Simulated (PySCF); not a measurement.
Compound: C7H5N.
Cartesian coordinates in Å at the GFN2-xTB level; atoms count from 1:
```
atom  x, y, z in Å
C1    -2.292   -0.149    2.262
C2    -1.779   -0.590    1.267
C3    -1.197   -1.120    0.104
C4    -0.112   -0.602   -0.504
C5     0.579    0.561   -0.030
C6     1.663    1.086   -0.632
C7     2.233    0.545   -1.794
N8     2.710    0.114   -2.746
H9    -2.742    0.234    3.129
H10   -1.682   -2.001   -0.297
H11    0.273   -1.073   -1.398
H12    0.188    1.029    0.864
H13    2.155    1.966   -0.241
```

The closed-shell SCF was solved with PySCF and density fitting under several settings on one GFN2-xTB geometry (grid level 2 and gas phase unless stated).

| settings | basis functions | SCF cycles | E (Eh) | HOMO (eV) | LUMO (eV) | dipole (D) |
| --- | --- | --- | --- | --- | --- | --- |
| PBE0/pcSseg-1 | 161 | 14 | -323.9512 | -7.17 | -2.63 | 4.11 |
| PBE0/def2-SVPD | 200 | 14 | -323.7620 | -7.17 | -2.64 | 4.14 |
| PBE0/pcSseg-1, IEF-PCM chloroform, damping 0.3 at the start, DIIS from the seventh cycle, start guess atom | 161 | 17 | -323.9598 | -7.05 | -2.51 | 5.00 |

Q: Estimate the rows for these settings: (1) B97-2/pcSseg-1; (2) BHandHLYP/MINI, grid level 4, level shift 0.3 Eh; (3) X3LYP/6-311+G(2d,p), damping 0.3 at the start, DIIS from the seventh cycle.

A: 
| settings | basis functions | SCF cycles | E (Eh) | HOMO (eV) | LUMO (eV) | dipole (D) |
| --- | --- | --- | --- | --- | --- | --- |
| B97-2/pcSseg-1 | 161 | 14 | -324.2268 | -6.93 | -2.65 | 4.11 |
| BHandHLYP/MINI, grid level 4, level shift 0.3 Eh | 45 | 15 | -321.5193 | -10.19 | -3.58 | 3.41 |
| X3LYP/6-311+G(2d,p), damping 0.3 at the start, DIIS from the seventh cycle | 246 | 21 | -324.3318 | -6.98 | -2.71 | 4.17 |

Q: Over all rows, what range does the HOMO–LUMO gap span?

A: From 4.27 eV (X3LYP/6-311+G(2d,p), damping 0.3 at the start, DIIS from the seventh cycle) to 6.61 eV (BHandHLYP/MINI, grid level 4, level shift 0.3 Eh). The functional of the narrowest has 22 % exact exchange, that of the widest 50 % exact exchange.

Q: Compare two rows with the functional PBE0: PBE0/pcSseg-1 and PBE0/def2-SVPD. Which energy is lower, and by how much?

A: PBE0/pcSseg-1 (161 functions) lies 0.1892 Eh or 119 kcal/mol below PBE0/def2-SVPD (200 functions). The smaller set gives the lower energy; the two sets aren't nested, so the variational bound doesn't order them by size.

Cycle counts include a coarse-grid stage where the run had one. All basis functions are spherical, in the Pople sets too. Geometry: GFN2-xTB, one conformer.

Run times: 6 timed runs behind this (inputs of 13 atoms) needed 14 to 50 s of wall time each (median 20 s), on one thread of Arm Neoverse V1. Of these: B97-2/pcSseg-1 NMR shielding, 14 s; PBE0/pcSseg-1 NMR shielding (2 runs), 18 to 23 s each; TDDFT PBE0/def2-SVPD, 24 s; X3LYP/6-311+G(2d,p) NMR shielding, 50 s. Each time covers all that its run computed. The hosts were shared, so the times are rough.
